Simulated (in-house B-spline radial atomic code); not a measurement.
## RPA and G0W0 on SCAN: Ts VII (Ts6+)

Configuration [Rn] 5f14 6d10 7s1, highest spin, mean-field start SCAN. Computed with a B-spline radial code for spherical atoms: all electrons, scalar-relativistic (spin-free one-electron X2C), finite nucleus, each spin shell either full or empty, empty states to l = 9 with an (l + 1/2)⁻⁴ tail; G0W0 by contour deformation at full frequency.

The configuration is carried over from the isoelectronic series.

Without the two-electron picture change, the correlation of inner shells comes somewhat too large for so heavy an element.

Command:
```bash
python run_gw.py task.json out
```
Settings (radii: box in bohr, nucleus in fm):
```
Z                        117
electrons                111
configuration            [Rn] 5f14 6d10 7s1
hamiltonian              x2c
method                   scan,scan
lmax                     9
rms_radius               6.1289
spin_polarised           True
box_radius               9.29
intervals                65
```

Cost of the run: 14 s on 1 thread of Arm Neoverse V1, with other jobs on the host.

Energies (hartree):

```tsv
term	value
mean-field total	-53040.19536
Hartree-Fock functional on these orbitals	-53021.94028
direct second order	-12.491
second-order exchange	2.9917
SOSEX correction	2.8545
```

Problem. What is the RPA correlation energy, and what remains with SOSEX?

Solution. RPA gives -11.127 hartree (-2.73 eV per electron); RPA + SOSEX gives -8.2726, and the second-order doubles -9.499 hartree (no singles). SOSEX takes back 26 % of the RPA value.

Quasi-particle levels (eV):

| level | occupied | mean field | Σx - vxc | Σc | QP weight | G0W0 |
| --- | --- | --- | --- | --- | --- | --- |
| 7s up | yes | -84.59 | -4.70 | ? | ? | ? |
| 6d down | yes | -94.74 | -7.09 | -0.63 | 0.920 | -102.47 |
| 6d up | yes | -95.15 | -7.61 | -0.49 | 0.899 | -103.25 |
| 7s down | no | -83.00 | 7.99 | -2.96 | 0.966 | -77.96 |

G0W0 = mean field + (Σx - vxc) + Σc, with Σc (partial-wave tail included) taken at the quasi-particle energy. Only the outer levels were computed. Levels of low weight are left out.

Problem. Where does G0W0 put 7s up?

Solution. At -91.13 eV, with Σc = -1.84 eV and a quasi-particle weight of 0.962.
